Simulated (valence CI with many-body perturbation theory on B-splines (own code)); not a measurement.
The numbers below are computed, except where a source is named.
**Sensitivity of CI+MBPT for Ir4+**

Method: relativistic CI+MBPT: five valence electrons over a frozen Dirac-Fock core [Xe] 4f14, a basis of 6 s, 6 p, 5 d, 5 f, 1 g functions for each j, with the one-electron correlation potential Σ1, the two-electron term Σ2, the three-electron term Σ3, Breit, model QED; selected CI, second order for the rest, scaled by the run's own slope (own B-spline code, finite nucleus).

No measured spectrum was set against this ion. As an estimate, terms of the open shell hold to 2 to 4 % of their energy, and close levels can change places; different configurations can be misplaced against each other by 1,000 to 8,000 cm⁻¹. Among the levels kept, up to 630 cm⁻¹ of a level comes from second order outside the variational space, and about a tenth of that is noise between levels of different J, which matters for small intervals. Only levels of the ground parity were solved; by the run's estimate the other parity begins above the list, which can be wrong where configurations are misplaced.

The reference run has the lowest level 5d5 6S_5/2 and an ionisation energy of 57.5352 eV. Its largest variational space holds 10000 state functions.

Names give the largest LS component (configuration and term), which can be under half, so a name can repeat, a term be missing and a line seem to break the LS rules; names also repeat where a configuration has a term twice. Letters in brackets count levels of one name in rising energy.

Changed runs:
A. scale of Σ1 1 → 0.8
B. size limit of the variational space 10000 → 1500; Davidson tolerance 2e-05 → 0.0003; second order for the rest on → off
C. orbitals per symmetry with explicit Σ2 and valence Breit (the others get mean screening factors) 5 → 2
D. start configuration 5d5 → 5d6 (bad on purpose)

Excitation energies of the reference run in cm⁻¹, and shifts in cm⁻¹:

```
                 Level  Reference        A        B        C
        5d5 4G_5/2 [a]      17926      +67     +776      -77
            5d5 4G_7/2      23151      -43     +894      +46
        5d5 4D_3/2 [a]      24098      -37     +301      -29
           5d5 4G_11/2      24510      -66     +356     +118
        5d5 4G_5/2 [b]      24842      -86    +1180      +73
            5d5 4G_9/2      25442      -92    +1196     +119
            5d5 4P_1/2      27281      -88    -1694      +42
            5d5 4D_7/2      30549     -142     +718      +23
            5d5 2D_5/2      32580     -121    +1785      +44
            5d5 4D_1/2      34752     -205    -1839     +120
           5d5 2I_11/2      35544     -144    +1488     +346
        5d5 4D_3/2 [b]      36060     -201     +496     +163
Ionisation energy (eV)    57.5352  -0.2463  -0.4903  +0.2843
```

Run D: It gave no result: the electrons of core and valence do not add up to the charge. The program said: "core and valence hold 74 electrons, the ion has 73".

Timing: 3 of the runs behind this took 42 to 77 s of wall time each, on one thread of Intel Xeon 6975P-C (Granite Rapids). The hosts were shared with other jobs, which can slow a run.
